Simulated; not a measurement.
An input meant for the cluster Sn₄H₂ (charge 0, quintet; atoms displaced at random, 0.08 Å in each coordinate).

```yaml
crystal:
  periodic: [false, false, false]
  atoms:
    - {symbol: Sn, position_ang: [-1.431836, -2.333139, 0.681214]}
    - {symbol: Sn, position_ang: [-1.206619, 0.477647, 0.931480]}
    - {symbol: Sn, position_ang: [0.395334, -0.935172, -1.236822]}
    - {symbol: Sn, position_ang: [0.292127, 1.850885, -1.117933]}
    - {symbol: H, position_ang: [1.818218, 1.918888, 0.065948]}
    - {symbol: H, position_ang: [0.108313, -1.157851, 1.071036]}
basis:
  gaussian: {orbitals: def2-TZVP, fitting: {mean_field: cc-pVTZ-jkfit}}
magnetization: {spin_polarized: true, initial_magnetization: 4}
hamiltonian: {xc: {name: revPBE0}, dispersion: d4}
scf: {omitted_lower_state_checks: [starts]}
```

```sh
$ dft run in.yaml --threads 4 --pin off --events-out ev --progress --plain --max-ram 4787MiB
```

Shortened log:

```
Functional definition: revPBE0
Error: [file] the basis set cc-pVTZ-JKFIT has no functions for Sn
```

In the def2 sets Sn takes a core potential; there is no spin–orbit coupling.

Time and hardware: the calculation behind this (6 atoms in its input) lasted 0.1 s of wall time on 4 threads of Arm Neoverse V1. The host was shared with other jobs. The program was a development build.
